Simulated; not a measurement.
Ionisation of neutral neptunium, [Rn] 5f4 6d1 7s2, to [Rn] 5f4 6d1 7s1 as the strength of local exchange is varied. Method: non-relativistic Kohn-Sham, Slater X-alpha exchange (alpha = 2/3 is LDA exchange), no correlation, spin-polarised, spherical densities, point nucleus; open shells are filled with parallel spins first (spin-orbit coupling, left out, can overturn this in heavy ions); relativity is left out, which matters for an element this heavy; computed with a radial shooting solver on a logarithmic mesh with Libxc functionals.

alpha  E(Np) (hartree)  exchange (hartree)  IE (eV)  -e of the level emptied (eV)  <r> of it (bohr)
0.624      -26288.6779           -395.3935    4.161                    2.357 (7s)             4.999
0.663      -26313.4018           -420.5051    4.292                    2.496 (7s)             4.945
0.667      -26315.9389           -423.0833    4.305                    2.511 (7s)             4.940
0.858      -26437.3730           -546.7621    4.990                    3.247 (7s)             4.689
0.871      -26445.6586           -555.2206    5.039                    3.300 (7s)             4.673
0.973      -26510.7587           -621.7664    5.433                    3.731 (7s)             4.550

NIST Atomic Spectra Database: 6.266 eV (measured). The central value is not met in this range of alpha. Relativity is left out here, which matters for elements this heavy. Open shells are spherical and high-spin; term and fine-structure splittings are not resolved.

Cost: 12 timed runs behind this needed 0.33 to 0.36 s of wall time each (median 0.35 s), on one thread (processor not recorded).
